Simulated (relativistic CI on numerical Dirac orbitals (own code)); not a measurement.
What each ingredient does to the levels of Hs XV

Base calculation: Dirac-Coulomb-Breit CI, separate exchange-only KLI orbitals for each configuration, model QED, unscaled Slater integrals.

CI space (outside the closed core [Xe] 4f14 5d10): 5f⁸6s²6p⁶, 5f⁹6s²6p⁵, 5f⁹6s6p⁶, 5f⁷6s²6p⁶7s, 5f⁹6p⁶7s. Levels of other configurations are missing.

Variants: (1) configuration mixing switched off; (2) only the first 3 configurations. Shifts of the energy above 5f⁹6s²6p⁵ ⁷I9, in cm⁻¹, for the lowest level and the first level of each name with at least 55 % of one term (blank where a level changes its place among those of its configuration and J or its character, or is not in the variant):

```tsv
Level	Base	Δ(1)	Δ(2)
5f⁹6s²6p⁵ ⁷I9	0.0	0.0	0.0
5f⁹6s²6p⁵ ⁷I8	32800.1	+6.9	0.0
5f⁹6s²6p⁵ ⁵M11	52092.8	+4.9	0.0
5f⁹6s²6p⁵ ⁵N12	64681.6	-5.1	0.0
```

At this charge energies of transitions that change n are usually good to better than 1 %, and those within a shell (Δn = 0) to a few per cent. Terms inside the open d or f shell come out 10 to 20 % too wide with unscaled integrals. Levels and lines within the n = 5 or 6 shells can be off by up to 10 % or somewhat more, and those that change n by about 2 %, since core polarisation is missing. The computed lowest level isn't the tabulated ground level, which NIST ASD gives as 5f8 7F6.

Ionisation energy from the two ground configurations alone: base 313.238 eV. The NIST ASD value (theoretical) is 314 eV.

LS names give the leading component of a level, which can be under half, so a name can repeat, a term be missing and a line seem to break the LS rules.

Run times: 3 timed runs behind this took 2 to 2.9 s of wall time each, on one thread (processor not recorded).
